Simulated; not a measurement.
Isolated molecules relaxed with PBE0-D4/def2-TZVP; ΔE leaves out vibrations. CBS: MP2 limit from def2 TZ/QZ plus the TZ coupled-cluster correction, frozen cores. This one scheme is used for every species. Functionals use def2-TZVPP. Each species was taken in one conformer, which may not be the lowest.

Reaction (formal exchange of groups at a C–O bond): `O=COCF` + `[SiH3][SiH2]S` → `FC[SiH]([SiH3])S` + `O=CO`

`O=COCF`:

```xyz
8

O    -0.127    1.434    1.085
C    -0.834    0.494    0.897
O    -0.620   -0.488   -0.003
C     0.564   -0.404   -0.749
F     1.574   -0.995   -0.057
H    -1.776    0.290    1.423
H     0.831    0.637   -0.932
H     0.388   -0.969   -1.664
```

`[SiH3][SiH2]S`:

Z-matrix (Å, degrees):
```
Si
Si 1 2.338
H 1 1.487 2 109.5
H 1 1.486 2 110.0 3 119.9
H 1 1.486 2 110.0 3 -119.8
S 2 2.143 1 106.2 3 -179.6
H 2 1.488 1 110.6 3 60.1
H 2 1.488 1 110.6 3 -59.3
H 6 1.344 2 95.4 1 -179.6
```

`FC[SiH]([SiH3])S`:

```xyz
12

F     1.950   -1.216    1.080
C     0.579   -1.176    1.311
Si   -0.303   -0.571   -0.259
Si    0.481    1.533   -0.912
S    -2.366   -0.452    0.331
H     0.389   -0.502    2.152
H     0.249   -2.180    1.597
H    -0.110   -1.577   -1.340
H    -0.428    2.078   -1.957
H     0.466    2.447    0.261
H     1.858    1.457   -1.465
H    -2.765    0.158   -0.798
```

`O=CO`:

```xyz
5

O     1.257   -0.298   -0.340
C     0.292    0.296    0.038
O    -0.941   -0.211    0.115
H     0.285    1.342    0.375
H    -0.894   -1.130   -0.189
```

Q: Is it downhill or uphill in electronic energy at CCSD(T)/CBS, and by how much? (Estimate.)

A: Computed: Downhill: ΔE = -8.4 kcal/mol.

Q: What do these levels give: PBE0-D4, ωB97X-V, B2PLYP, PBE, HF/def2-TZVPP, CCSD/def2-TZVPP? (Best estimate.)

A: Computed: PBE0-D4 -8.7, ωB97X-V -7.2, B2PLYP -7.5, PBE -8.6, HF/def2-TZVPP -4.2, CCSD/def2-TZVPP -7.0 kcal/mol.

Largest T1 diagnostic among the species: 0.016.

The D4 term adds −1.1 kcal/mol with B3LYP and −0.7 kcal/mol with PBE0; it sums over pairs of atoms, weighted by their polarisabilities, and B3LYP, whose exchange is more repulsive, gets the larger term. In def2-TZVPP, CCSD(T) changes the Hartree–Fock value by −2.9 kcal/mol (the triples alone add −0.1 kcal/mol) and MP2 changes it by −4.0 kcal/mol.

B3LYP here is the variant with VWN-RPA as its local correlation; programs differ in this.

Wall times of runs on species here (5 to 12 atoms): PBE0-D4/def2-TZVPP single point (4 runs), 1.6 to 4.4 s each on 2 to 4 threads; wB97X-V/def2-TZVPP single point (4 runs), 3.2 to 11 s each on 2 to 4 threads; CCSD(T)/def2-TZVPP single point (4 runs), 9 s to 4.2 min each on 2 to 4 threads, plus one NVIDIA H100 GPU for one of the runs; PBE0-D4/def2-TZVP relaxation (4 runs), 11 to 75 s each on 2 to 4 threads, plus one NVIDIA H100 GPU for one of the runs; PBE0-D4/def2-TZVP vibrational analysis (3 runs), 51 s to 3.3 min each on 2 to 4 threads. They ran on various AMD EPYC and Arm Neoverse processors. The hosts and some GPUs were shared, and the program was a development build.
